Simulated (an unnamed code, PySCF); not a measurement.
Three-fold rotor about C1–C2 in C2H6 (SMILES CC); single points on GFN2-xTB geometries with one H–C–C–H dihedral held and the other atoms relaxed.
Staggered geometry (60°) (charge 0, multiplicity 1):
| atom | x (Å) | y (Å) | z (Å) |
|---|---|---|---|
| C | -0.7567 | 0.0778 | -0.0062 |
| C | 0.7600 | -0.0427 | -0.0046 |
| H | -1.1905 | -0.5608 | -0.7725 |
| H | -1.0590 | 1.1036 | -0.2048 |
| H | -1.1655 | -0.2185 | 0.9573 |
| H | 1.1687 | 0.2536 | -0.9681 |
| H | 1.0625 | -1.0685 | 0.1942 |
| H | 1.1938 | 0.5961 | 0.7616 |

Frozen-core correlation. CBS(a, b) extrapolates the correlation energy as X⁻³ and adds the Hartree–Fock energy of set b. MP2 and its Hartree–Fock in cc-pVQZ are density fitted. Rows in 6-31G* carry no dispersion term and start afresh at each structure (6-31G* with six Cartesian d functions).

Codes used: unnamed code (Gaussian basis) for Hartree–Fock, density functionals and correlated methods; PySCF for 6-31G* rows. Values without a source in brackets are computed.

Energies above the staggered point (kcal/mol):

```csv
dihedral (°),PBE/def2-TZVPP,B3LYP/6-31G*,"MP2/CBS(cc-pVTZ, cc-pVQZ) + ΔCCSD(T)/cc-pVTZ"
0,2.565,2.826,2.672
15,2.144,2.362,2.225
30,1.201,1.323,1.236
45,0.339,0.371,0.345
60,0.000,0.000,0.000
75,0.339,0.372,0.346
90,1.203,1.325,1.238
105,2.145,2.363,2.226
120,2.565,2.826,2.672
```

Moments of inertia of the two ends about the bond: 3.135 and 3.135 u Å².

### Question
Fit V = V₃/2 (1 − cos 3φ) + V₆/2 (1 − cos 6φ), φ counted from the staggered point, and estimate the harmonic torsional frequency.

### Answer

V₃ is the energy at φ = 60°; at φ = 30° (mean of both sides) V = 0.5 V₃ + 1 V₆. The reduced moment I₁I₂/(I₁ + I₂) = 1.567 u Å² gives F = 16.8576/I = 10.755 cm⁻¹ (a rough rule where the frame isn't a symmetric top). Near the minimum V = kφ²/2 with k = (9V₃ + 36V₆)/2, and ω = √(2Fk), with 1 kcal/mol = 349.755 cm⁻¹.
- PBE/def2-TZVPP: V₃ = 2.56, V₆ = -0.080 kcal/mol, k = 3530 cm⁻¹/rad², ω = 276 cm⁻¹
- B3LYP/6-31G*: V₃ = 2.83, V₆ = -0.089 kcal/mol, k = 3886 cm⁻¹/rad², ω = 289 cm⁻¹
- MP2/CBS(cc-pVTZ, cc-pVQZ) + ΔCCSD(T)/cc-pVTZ: V₃ = 2.67, V₆ = -0.099 kcal/mol, k = 3583 cm⁻¹/rad², ω = 278 cm⁻¹

The negative V₆ is mostly an effect of the scan coordinate, not a true six-fold term: between the staggered and eclipsed points the free hydrogens lean back towards staggered, so the methyl groups are turned less than the held dihedral says. With the inertia of rigid tops, this makes k and ω too low.

Measured: V3 of the three-fold top 1013.28 ± 0.1 cm⁻¹ = 2.90 kcal/mol [Ozier and Moazzen-Ahmadi, CRC Handbook].

The unnamed code is a program for electronic structure.
